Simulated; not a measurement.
Values are calculated unless marked as measured or tabulated.
All-electron atom: Sr+ in [Kr] 4d1 (not the ground configuration).

Code: a radial shooting solver on a logarithmic mesh with Libxc functionals. Model: scalar-relativistic Kohn-Sham, LDA (Slater exchange, Perdew-Wang correlation), spin-polarised, spherical densities, finite nucleus; open shells are filled with parallel spins first (spin-orbit coupling, left out, can overturn this in heavy ions); Fermi nuclear charge, rms radius 4.224 fm.

Energy parts (eV):
total: -86409.787
kinetic: 88581.464
electron-nucleus: -208045.104
Hartree: 35806.031
exchange-correlation: -2752.177

Orbitals (lengths in bohr, moments of r in powers of bohr; r(max) is where P^2 peaks):
| orbital | occ. | eigenvalue (eV) | r(max) | <r^2> | <1/r> |
|---|---|---|---|---|---|
| 1s down | 1 | -15917.04 | 0.02557 | 0.002072 | 38.95 |
| 1s up | 1 | -15917.04 | 0.02557 | 0.002072 | 38.95 |
| 2s up | 1 | -2159.446 | 0.1453 | 0.03516 | 8.691 |
| 2s down | 1 | -2159.412 | 0.1453 | 0.03516 | 8.691 |
| 2p up | 3 | -1920.979 | 0.1161 | 0.02769 | 8.492 |
| 2p down | 3 | -1920.955 | 0.1161 | 0.02769 | 8.492 |
| 3s up | 1 | -337.0453 | 0.4364 | 0.2792 | 2.913 |
| 3s down | 1 | -337.0215 | 0.4364 | 0.2792 | 2.913 |
| 3p up | 3 | -260.0941 | 0.4309 | 0.2911 | 2.761 |
| 3p down | 3 | -260.0686 | 0.4309 | 0.2910 | 2.761 |
| 3d up | 5 | -132.5706 | 0.3756 | 0.3033 | 2.507 |
| 3d down | 5 | -132.5342 | 0.3756 | 0.3032 | 2.507 |
| 4s up | 1 | -45.3943 | 1.189 | 2.109 | 0.9906 |
| 4s down | 1 | -45.1139 | 1.187 | 2.098 | 0.9933 |
| 4p up | 3 | -27.4551 | 1.328 | 2.881 | 0.8439 |
| 4p down | 3 | -27.0925 | 1.325 | 2.853 | 0.8480 |
| 4d up | 1 | -5.9752 | 2.142 | 10.92 | 0.4491 |
| 4d down | 0 | -5.3978 | 2.109 | 11.29 | 0.4488 |

The highest occupied level is 4d up at -5.975 eV. The spin density at the nucleus is -0.4629 e/bohr^3 (1s 0.0000, 2s -0.0492, 3s 0.0217, 4s -0.4354). The electron density at the nucleus is 6.168e+04 e/bohr^3 (large components only). The density falls to 0.001 e/bohr^3 at r = 3.98 bohr.

Run time: the run behind this needed 0.16 s (wall time) on one thread (processor not recorded).
